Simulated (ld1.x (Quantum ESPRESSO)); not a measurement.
## Building the PAW potential for carbon (PBEsol, scalar-relativistic).

C (Z = 6), PAW, made with ld1.x (Quantum ESPRESSO) 7.5 (PBEsol, scalar-relativistic). Core [He], reference 2s2 2p2. Waves: 2s (bound): rcut 0.90, rcutus 1.00 bohr; 2s channel at -0.7 Ry: rcut 0.90, rcutus 1.00 bohr; 2p (bound): rcut 1.30, rcutus 1.45 bohr; 2p channel at 2.95 Ry: rcut 1.30, rcutus 1.45 bohr; 3d channel at 0.35 Ry: rcut 1.35, rcutus 1.65 bohr; 3d channel at 1.05 Ry: rcut 1.35, rcutus 1.65 bohr. Local part: all-electron potential smoothed inside 0.95 bohr (lloc = -1). Core correction: a·sin(br)/r model core, default radius (ld1.x builds one for every PAW set, though the input has nlcc=.false.). Augmentation charge: GAUSS, radius 0.95 bohr.

All-electron outer shells of the reference configuration (PBEsol, scalar-relativistic, ld1.x):

```tsv
shell	level (eV)	outermost node (bohr)	outermost maximum (bohr)
1s	-272.04	–	0.18
2s	-13.65	0.38	1.22
2p	-5.23	–	1.20
```

**Question.** Is the overlap operator S = 1 + Σ q|β⟩⟨β| positive definite (Bessel basis up to 400 Ry)?

**Answer.** No: its lowest eigenvalue is -530.764, in the d channel, so the generalised eigenproblem breaks down once the basis is large enough.

Its largest configuration-test error is -0.3 meV (2s2 2p1). Test run stopped at test 2 of 7 (negative rho).

The ghost test of this file was not conclusive. Its overlap operator is not positive definite in a basis up to 400 Ry (lowest eigenvalue d -530.76), so the file is unfit for use: the generalised eigenproblem breaks down once the basis is large enough, and its test numbers describe a broken file.

Timing: the run behind this needed 0.87 s of wall time on one thread (processor not recorded).
